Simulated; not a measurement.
`BOCF` + `[AlH3]` → `BO[CH2][AlH2]` + H–F at 298.15 K and 1 bar (formal exchange of groups at a C–F bond).

Calculated with an electronic-structure code (gas phase, PBE0-D4/def2-TZVP geometries, no zero-point term in ΔE). CBS: MP2 limit from def2 TZ/QZ plus the TZ coupled-cluster correction, frozen cores. This one scheme is used for every species. Each species was taken in one conformer, which may not be the lowest.

| species | CCSD(T)/CBS energy (Eh) | H − E (kJ/mol) | S (J/(mol·K)) |
| --- | --- | --- | --- |
| `BOCF` | -240.23545 | 164.7 | 288.7 |
| `[AlH3]` | -243.78045 | 58.9 | 207.5 |
| `BO[CH2][AlH2]` | -383.63629 | 192.6 | 329.7 |
| H–F | -100.39570 | 33.5 | 173.6 |

H − E and S are ideal-gas, rigid-rotor, harmonic terms from PBE0-D4/def2-TZVP, for one conformer and one mirror image of each species. 1 Eh = 2625.50 kJ/mol, R = 8.31446 J/(mol·K).

Q: By hand: ΔE, ΔH, ΔS and ΔG.

A: ΔE = (-383.63629) + (-100.39570) − (-240.23545) − (-243.78045) = -0.01609 Eh = -42.2 kJ/mol. Δ(H − E) = 192.6 + 33.5 − 164.7 − 58.9 = 2.5, so ΔH = -39.7 kJ/mol. ΔS = 329.7 + 173.6 − 288.7 − 207.5 = 7.1 J/(mol·K). ΔG = -39.7 − 298.15 × (7.1)/1000 = -41.8 kJ/mol.

Q: By hand: the equilibrium constant, and the temperature at which ΔG would vanish if ΔH and ΔS stayed fixed.

A: log₁₀ K = −ΔG/(RT ln 10) = 7.3. ΔH and −TΔS have one sign here, so there is no such temperature.

The number of gas molecules stays the same, so ΔS is small and ΔH decides. A doubt of 5 kJ/mol in ΔE shifts log₁₀ K by 0.9 here. Other conformers and mirror images would add mixing entropy, several J/(mol·K) or more a flexible species. Modes under 60 cm⁻¹, often nearly free rotors, make the harmonic entropy too high. These are equilibria of isolated gas molecules and say nothing of rates. Largest T1 diagnostic: 0.014 (customary marks: 0.02 for closed shells, 0.045 for open ones).

ΔS is within the doubt of such terms, so its sign, and with it that verdict, could turn.

Wall-clock times of runs on species here (2 to 10 atoms): PBE0-D4/def2-TZVP relaxation (4 runs), 0.76 to 45 s each; PBE0-D4/def2-TZVP vibrational analysis (4 runs), 1.2 s to 2.4 min each. They ran on 2 threads of Arm Neoverse V1 or Intel Xeon Platinum 8259CL (where recorded). Some hosts were shared, and the program was a development build.
